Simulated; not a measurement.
Gas-phase electronic energies from the program, PBE0-D4/def2-TZVP geometries. CCSD(T)/CBS adds triple-zeta CCSD(T) − MP2 to the extrapolated MP2 energy (def2 sets, frozen cores). DFT in def2-TZVPP. HSE06 is defined as in plane-wave codes. Each species was taken in one conformer, which may not be the lowest.

`CC[Si](F)(F)F` + `O[Si](F)(F)F` → `CO[Si](F)(F)F` + `C[Si](F)(F)F`  (substitution at a C–C bond)

`CC[Si](F)(F)F`:

Cartesian coordinates in Å:
```
C -0.819 1.170 0.060
C -0.521 -0.295 0.383
Si 1.077 -0.890 -0.295
F 1.126 -0.768 -1.870
F 1.345 -2.404 0.064
F 2.297 -0.056 0.265
H -1.777 1.475 0.483
H -0.864 1.340 -1.018
H -0.051 1.832 0.466
H -0.503 -0.458 1.466
H -1.310 -0.947 -0.007
```

`O[Si](F)(F)F`:

Z-matrix (Å, degrees):
```
Si
F 1 1.572
F 1 1.572 2 106.8
O 1 1.604 2 112.4 3 -123.7
F 1 1.565 2 108.8 3 117.2
H 4 0.958 1 120.4 2 60.3
```

`CO[Si](F)(F)F`:

Z-matrix (Å, degrees):
```
C
O 1 1.417
H 1 1.093 2 110.9
H 1 1.093 2 110.9 3 -121.7
H 1 1.089 2 107.6 3 119.1
Si 2 1.596 1 127.0 3 61.4
F 6 1.566 2 108.3 1 179.8
F 6 1.574 2 112.2 1 -60.3
F 6 1.574 2 112.2 1 59.8
```

`C[Si](F)(F)F`:

```xyz
8

C     0.761   -0.542   -0.327
Si   -0.644    0.459    0.277
F    -1.959   -0.403    0.417
F    -0.348    1.087    1.695
F    -0.975    1.654   -0.701
H     0.973   -1.360    0.364
H     0.534   -0.968   -1.307
H     1.658    0.074   -0.418
```

Q: Is it downhill or uphill in electronic energy at CCSD(T)/CBS, and by how much? (Estimate.)

A: Computed: Uphill: ΔE = +10.5 kcal/mol.

Q: What do these levels give: r2SCAN-D4, B97M-V, PBE0-D4, HSE06-D4, ωB97M-V, revPBE, LC-ωPBE, CCSD/def2-SVP, CCSD(T)/def2-SVP, MP2/def2-TZVPP, SCS-MP2/def2-TZVPP, HF/def2-QZVPP? (An estimate is asked.)

A: The calculation gave: r2SCAN-D4 9.5, B97M-V 9.2, PBE0-D4 10.1, HSE06-D4 10.1, ωB97M-V 9.7, revPBE 9.2, LC-ωPBE 9.9, CCSD/def2-SVP 8.8, CCSD(T)/def2-SVP 8.9, MP2/def2-TZVPP 11.3, SCS-MP2/def2-TZVPP 10.0, HF/def2-QZVPP 7.0 kcal/mol.

Largest T1 diagnostic among the species: 0.011.

At CCSD(T), def2-SVP lies −1.5 kcal/mol from the extrapolated value and def2-TZVPP −0.4 kcal/mol. In def2-TZVPP, CCSD(T) changes the Hartree–Fock value by +3.0 kcal/mol (the triples alone add +0.2 kcal/mol) and MP2 changes it by +4.1 kcal/mol.

Wall times of runs on species here (6 to 11 atoms): LC-wPBE/def2-TZVPP single point, 1.6 s on 4 threads; r2SCAN-D4/def2-TZVPP single point (4 runs), 2.2 to 3 s each on 2 to 4 threads; B97M-V/def2-TZVPP single point (4 runs), 4.7 to 32 s each on 2 to 4 threads; MP2/def2-QZVPP single point (4 runs), 7.5 to 17 s each on 2 to 4 threads; PBE0-D4/def2-TZVP relaxation (4 runs), 15 to 22 s each on 2 to 4 threads; PBE0-D4/def2-TZVP vibrational analysis (4 runs), 46 s to 2.1 min each on 2 to 4 threads. The processor was Intel Xeon Platinum 8488C (where recorded). Some hosts were shared, so the times are rough. The program was a development build.
